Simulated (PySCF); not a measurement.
Al(H)2(F)(SH2) (AlFH4S), SMILES S.[AlH2][F] (of its parts, which are bonded in the computed structure), neutral, multiplicity 1.

The structure is a stationary point at B3LYP-D3(BJ)/def2-TZVP.

All values below come from B3LYP-D3(BJ)/def2-TZVP (PySCF 2.14.0).

Frequencies are harmonic and unscaled.

Problem. List the normal modes with their intensities. (The exact figures need the calculation; the answer reports its results.)

Solution. 
| mode | ν (cm⁻¹) | IR (km/mol) | moving atoms (share of kinetic energy) |
|---|---|---|---|
| 1 | 99 | 15.9 | H 91 % |
| 2 | 126 | 8.6 | F 58 %, S 19 %, H 13 %, Al 10 % |
| 3 | 213 | 27.8 | Al 51 %, S 45 % |
| 4 | 289 | 10.9 | H 98 % |
| 5 | 435 | 3.0 | H 86 % |
| 6 | 543 | 42.2 | H 93 % |
| 7 | 580 | 48.7 | H 84 %, Al 12 % |
| 8 | 679 | 468.4 | H 91 % |
| 9 | 746 | 28.0 | H 52 %, F 37 %, Al 11 % |
| 10 | 808 | 245.7 | H 45 %, Al 32 %, F 23 % |
| 11 | 1206 | 0.3 | H 97 % |
| 12 | 1931 | 291.2 | H 95 % |
| 13 | 1931 | 90.6 | H 98 % |
| 14 | 2672 | 8.1 | H 97 % |
| 15 | 2682 | 7.0 | H 97 % |
